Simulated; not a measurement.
PBE against B3LYP (VWN5) for Ge2H8Si2, multiplicity 1. Each level is taken at its own relaxed geometries (where no basis is named, def2-TZVP; DFT functionals carry a dispersion term only where D3 is named).

The structure compared is the lowest at B3LYP (VWN5) among those that both levels reach and that pass the checks made (modes over 15 cm⁻¹, clear bonding, no singlet with degenerate open orbitals and, where defined, T1 under 0.022 for singlets or 0.03 for open shells and <S²> within 0.1 of the pure value). Its geometry at B3LYP (VWN5):

```xyz
12

Si     2.2043     0.4739    -0.0129
Si    -1.0590    -1.9756     0.2364
Ge    -1.4368     1.8979    -0.1499
Ge    -0.1023     0.0824    -0.5365
H      2.5497     0.0665     1.3713
H      2.5068     1.9143    -0.1902
H      3.0457    -0.3120    -0.9489
H     -0.6337    -2.3171     1.6163
H     -0.6249    -3.0717    -0.6648
H     -2.5372    -1.8737     0.1900
H     -0.9522     3.3125    -0.5322
H     -2.9603     1.8025    -0.3787
```
Charge 0, spin multiplicity 1.

```json
[
 {"quantity": "[SiH2]=[GeH][GeH2][SiH3] (C1) above [SiH3][Ge]([SiH3])=[GeH2] (Cs) (kcal/mol)", "PBE": "9.3", "B3LYP (VWN5)": "10.1", "PBE − B3LYP (VWN5)": "-0.8"},
 {"quantity": "[SiH3]/[GeH]=[GeH]/[SiH3] (Ci) above [SiH3][Ge]([SiH3])=[GeH2] (Cs) (kcal/mol)", "PBE": "0.5", "B3LYP (VWN5)": "0.2", "PBE − B3LYP (VWN5)": "+0.2"},
 {"quantity": "[GeH3][Si@H]1[SiH2][GeH2]1 (C1) above [SiH3][Ge]([SiH3])=[GeH2] (Cs) (kcal/mol)", "PBE": "3.0", "B3LYP (VWN5)": "8.4", "PBE − B3LYP (VWN5)": "-5.4"},
 {"quantity": "[GeH3]/[SiH]=[SiH]/[GeH3] (Ci) above [SiH3][Ge]([SiH3])=[GeH2] (Cs) (kcal/mol)", "PBE": "17.1", "B3LYP (VWN5)": "20.6", "PBE − B3LYP (VWN5)": "-3.5"},
 {"quantity": "[SiH3]/[SiH]=[GeH]/[GeH3] (C1) above [SiH3][Ge]([SiH3])=[GeH2] (Cs) (kcal/mol)", "PBE": "8.8", "B3LYP (VWN5)": "10.5", "PBE − B3LYP (VWN5)": "-1.7"},
 {"quantity": "mean Ge–Ge bond (Å)", "PBE": "2.291", "B3LYP (VWN5)": "2.286", "PBE − B3LYP (VWN5)": "+0.005"},
 {"quantity": "mean Ge–H bond (Å)", "PBE": "1.552", "B3LYP (VWN5)": "1.543", "PBE − B3LYP (VWN5)": "+0.009"},
 {"quantity": "mean Si–Ge bond (Å)", "PBE": "2.393", "B3LYP (VWN5)": "2.397", "PBE − B3LYP (VWN5)": "-0.005"},
 {"quantity": "mean Si–H bond (Å)", "PBE": "1.497", "B3LYP (VWN5)": "1.483", "PBE − B3LYP (VWN5)": "+0.013"},
 {"quantity": "highest mode (cm⁻¹)", "PBE": "2170", "B3LYP (VWN5)": "2228", "PBE − B3LYP (VWN5)": "-58"},
 {"quantity": "harmonic zero-point energy (kcal/mol)", "PBE": "39.43", "B3LYP (VWN5)": "40.79", "PBE − B3LYP (VWN5)": "-1.36"}
]
```

From some starts the two end differently, for example:
- [SiH][GeH2][GeH2][SiH3]: PBE gives formed Ge–Si (bonds: 1 Ge–Ge, 4 Ge–H, 3 Ge–Si, 4 H–Si) (C1 minimum); B3LYP (VWN5) gives formed Si–H (bonds: 1 Ge–Ge, 4 Ge–H, 2 Ge–Si, 5 H–Si) (C1 minimum, +16.2 kcal/mol above the structure compared).

Energy differences are electronic, without zero-point terms. The ab initio and DFT runs are restricted. Only some starts were tried; other isomers or loose complexes may lie lower. Modes are matched by rank, not by symmetry. 

B3LYP (VWN5) is itself an approximate functional, so these are differences between two approximations. Differences are taken before rounding.
Bonds are judged by distance (1.2 times the sum of covalent radii, 1.32 for bridging hydrogen, 1.5 where pieces are held stiffly; atoms across a flat four-ring of two O, N, S or halogen bridges, and doubly bridged s-block atoms, are not joined).
